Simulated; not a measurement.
Numerical settings for neutral oganesson, [Rn] 5f14 6d10 7s2 7p6. Method: Dirac Kohn-Sham, LDA (Slater exchange, Perdew-Wang correlation), spin-unpolarised, spherical densities, finite nucleus; Fermi nuclear charge, rms radius 6.14 fm (estimated from 0.836 A^(1/3) + 0.57 fm); computed with a radial shooting solver on a logarithmic mesh with Libxc functionals. The defaults (mesh step 0.008 in ln r, mesh end at 40 bohr or more with all orbitals vanishing there, Anderson mixing 0.5 over 9 steps, residual threshold near 1e-9 with the energy settled to 1e-9 hartree or 1e-11 of itself, here a cap of 92 iterations) give E = -54815.320 hartree and 7p3/2 at -5.703 eV in 14 iterations. Run on one thread of a shared host, so times are rough (Arm Neoverse N1): 0.27 s of CPU time, 0.27 s wall, 14 iterations on 2440 mesh points. Changes against that run (0 stands for a change within the tolerance of the run):

setting                    iterations  converged  E (mhartree)  e(7p3/2) (meV)  CPU (s)
mesh step in ln r 0.05             14        yes         +1.63        -0.00652     0.07
mesh step in ln r 0.08              2         no      diverged               -     0.03
mesh step in ln r 0.02             14        yes      +0.00884               0     0.13
mesh end (bohr) 20                 14        yes             0               0     0.26
mesh end (bohr) 8                  14        yes         +4.11            +174     0.25
residual threshold 1e-16           92         no             0               0      0.8
residual threshold 0.01             8        yes             0          +0.641      0.2
mixing 0.05                        21        yes             0               0     0.39
linear mixing, mixing 0.2          90        yes             0               0      1.1
linear mixing, mixing 0.5          31        yes             0               0     0.45
mixing history 3                   16        yes             0               0     0.29
iteration cap 2                     2         no     +5.69e+03       -3.97e+03     0.06

Settings that end as converged yet miss the energy by more than 1 mhartree: mesh step in ln r 0.05 (+0.00163 hartree); mesh end (bohr) 8 (+0.00411 hartree). A mesh that ends early acts as a hard wall.
